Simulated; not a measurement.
All-electron atom: the neptunium ion Np28+ in [Kr] 4d10 4f14 5s2 5p3. Calculated with a radial shooting solver on a logarithmic mesh with Libxc functionals: scalar-relativistic Kohn-Sham, PBE, spin-unpolarised, spherical densities, finite nucleus; Fermi nuclear charge, rms radius 5.7436 fm.

Unscreened Slater integrals over Kohn-Sham orbitals (hartree). Empty in this configuration: 5d.

| integral | value |
|---|---|
| F0(5p,5p) | 1.3523 |
| F2(5p,5p) | 0.72911 |
| F0(5p,5s) | 1.4057 |
| G1(5p,5s) | 0.93757 |
| F0(5p,4f) | 1.6482 |
| F2(5p,4f) | 0.54777 |
| G2(5p,4f) | 0.16849 |
| G4(5p,4f) | 0.15813 |
| F0(5p,4d) | 1.6412 |
| F2(5p,4d) | 0.56069 |
| G1(5p,4d) | 0.15854 |
| G3(5p,4d) | 0.16220 |
| F0(5p,5d) | 1.2981 |
| F2(5p,5d) | 0.68778 |
| G1(5p,5d) | 0.86700 |
| G3(5p,5d) | 0.55400 |
| F0(5s,5s) | 1.4698 |
| F0(5s,4f) | 1.7604 |
| G3(5s,4f) | 0.20688 |
| F0(5s,4d) | 1.7522 |
| G2(5s,4d) | 0.21000 |
| F0(5s,5d) | 1.3428 |
| G2(5s,5d) | 0.63604 |
| F0(4f,4f) | 2.6909 |
| F2(4f,4f) | 1.4010 |
| F4(4f,4f) | 0.90788 |
| F6(4f,4f) | 0.66213 |
| F0(4f,4d) | 2.6202 |
| F2(4f,4d) | 1.3072 |
| F4(4f,4d) | 0.84849 |
| G1(4f,4d) | 1.4158 |
| G3(4f,4d) | 0.94883 |
| G5(4f,4d) | 0.68871 |
| F0(4f,5d) | 1.5546 |
| F2(4f,5d) | 0.48158 |
| F4(4f,5d) | 0.24722 |
| G1(4f,5d) | 0.14059 |
| G3(4f,5d) | 0.15167 |
| G5(4f,5d) | 0.12858 |
| F0(4d,4d) | 2.5914 |
| F2(4d,4d) | 1.3227 |
| F4(4d,4d) | 0.89448 |
| F0(4d,5d) | 1.5482 |
| F2(4d,5d) | 0.49199 |
| F4(4d,5d) | 0.25146 |
| G0(4d,5d) | 0.12156 |
| G2(4d,5d) | 0.15261 |
| G4(4d,5d) | 0.13126 |
| F0(5d,5d) | 1.2521 |
| F2(5d,5d) | 0.66415 |
| F4(5d,5d) | 0.46076 |

Derived for the open shells (J is the average intra-shell exchange parameter used in DFT+U). 5p: J = F2/5 = 0.1458 hartree.

Timing: the calculation behind this took 0.15 s of wall time on one thread (processor not recorded).
